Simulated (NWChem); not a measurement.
```
                       SMILES    formula       geometry optimised at
-  --------------------------  ---------  --------------------------
A           Cl[SiH2]O[SiH2]Cl  Si2H4OCl2         PBE-D3(BJ)/def2-SVP
B              F[SiH]1N=CC=N1  C2H3FN2Si  B3LYP/6-31G* (spherical d)
C  [Ge]([Cl])([OH])([OH])[OH]   GeH3O3Cl         PBE-D3(BJ)/def2-SVP
D         O=C=[N][Ga]([F])[F]    CF2GaNO               PBE0/def2-SVP
```

Rank by dipole moment, lowest first, as NWChem gives it at PBE/6-31G*. Flexible species stand in one conformer each, which need not be the lowest.

D (0.09 D), C (0.93 D), A (1.66 D), B (2.11 D)
